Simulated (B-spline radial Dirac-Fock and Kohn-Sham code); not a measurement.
**Electron-impact ionisation of S⁺**

System: the S⁺ ion, [Ne] 3s2 3p3.

Level of theory: the relativistic binary-encounter-Bethe (RBEB) model with Dirac-Fock orbital kinetic energies; direct ionisation only; an atomic code on a B-spline grid. For shells bound by less than 100 eV the term U + B of the denominator is divided by n when n is 3 or more, and by 2 for n = 1, 2 in singly charged ions. Excitation-autoionisation and multiple ionisation are left out; it is a semi-empirical estimate, least reliable for totals near the maximum.

Orbital inputs (open shells are filled statistically over j, and the NIST value is set on the highest orbital of the configuration average):

```
subshell  N  B (eV)                                  source of B  U (eV)
      1s  2  2524.3                                Dirac-Fock −ε  3331.1
      2s  2   258.3                                Dirac-Fock −ε   516.3
   2p1/2  2   194.6                                Dirac-Fock −ε   484.1
   2p3/2  4   193.3                                Dirac-Fock −ε   478.7
      3s  2   34.09                                Dirac-Fock −ε   73.56
   3p1/2  1   23.44  NIST ionisation energy + computed splitting   57.75
   3p3/2  2   23.34                       NIST ionisation energy   57.29
```

Question: What cross sections does the model give, and where is the maximum?

Answer: On this grid the total peaks at 100 eV with 1.02 × 10⁻¹⁶ cm², about 4.3 times the lowest threshold.

| T (eV) | total (b) | K shell (b) | L shell (b) | M shell (b) |
| --- | --- | --- | --- | --- |
| 30 | 2.36e+07 | – | – | 2.36e+07 |
| 40 | 5.41e+07 | – | – | 5.41e+07 |
| 50 | 7.57e+07 | – | – | 7.57e+07 |
| 70 | 9.57e+07 | – | – | 9.57e+07 |
| 100 | 1.02e+08 | – | – | 1.02e+08 |
| 150 | 9.56e+07 | – | – | 9.56e+07 |
| 200 | 8.65e+07 | – | 38600 | 8.65e+07 |
| 300 | 7.18e+07 | – | 684000 | 7.11e+07 |
| 500 | 5.37e+07 | – | 1.49e+06 | 5.22e+07 |
| 1000 | 3.39e+07 | – | 1.92e+06 | 3.20e+07 |
| 2000 | 2.04e+07 | – | 1.70e+06 | 1.87e+07 |
| 3000 | 1.49e+07 | 606 | 1.44e+06 | 1.34e+07 |
| 5000 | 9.89e+06 | 2470 | 1.09e+06 | 8.81e+06 |
| 10000 | 5.61e+06 | 3650 | 685000 | 4.92e+06 |
| 15000 | 4.02e+06 | 3620 | 511000 | 3.50e+06 |
| 20000 | 3.17e+06 | 3400 | 413000 | 2.76e+06 |
| 30000 | 2.28e+06 | 2940 | 305000 | 1.98e+06 |
| 50000 | 1.53e+06 | 2330 | 209000 | 1.32e+06 |
| 100000 | 926000 | 1630 | 129000 | 795000 |
| 200000 | 612000 | 1180 | 86900 | 524000 |
| 300000 | 508000 | 1020 | 72700 | 435000 |
| 1e+06 | 390000 | 860 | 57100 | 332000 |
